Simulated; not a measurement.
Results of a calculation; reference values are marked as such.
Polarisability of the astatine ion At7+, [Xe] 4f14 5d10, at imaginary frequency. Code: a radial shooting solver on a logarithmic mesh with Libxc functionals. Model: non-relativistic Kohn-Sham, PBE, spin-unpolarised, spherical densities, point nucleus; relativity is left out, which matters for an element this heavy. Response by self-consistent Sternheimer equations with the Hartree and adiabatic LDA kernel.

w (hartree),alpha1(iw) (bohr^3),alpha2(iw) (bohr^5)
0.00266,1.719,2.721
0.0143,1.719,2.721
0.0360,1.719,2.720
0.0697,1.718,2.718
0.118,1.716,2.714
0.186,1.711,2.704
0.280,1.702,2.684
0.413,1.682,2.642
0.605,1.642,2.563
0.892,1.561,2.415
1.35,1.404,2.162
2.12,1.124,1.768
3.59,0.7176,1.216
6.94,0.3173,0.5776
17.5,0.08511,0.1321

Static values: alpha1 = 1.719 bohr^3 (0.2547 angstrom^3; uncoupled 2.612), alpha2 = 2.721 bohr^5, alpha3 = 6.720 bohr^7. C6 = 6.793, C8 = 54.34, triple-dipole C9 = 8.422 atomic units. One-pole (London) frequency 4 C6 / (3 alpha1^2) = 3.065 hartree, against 4.598 for minus the highest occupied eigenvalue.

The run behind this needed 0.82 s (wall time) on one thread (processor not recorded).
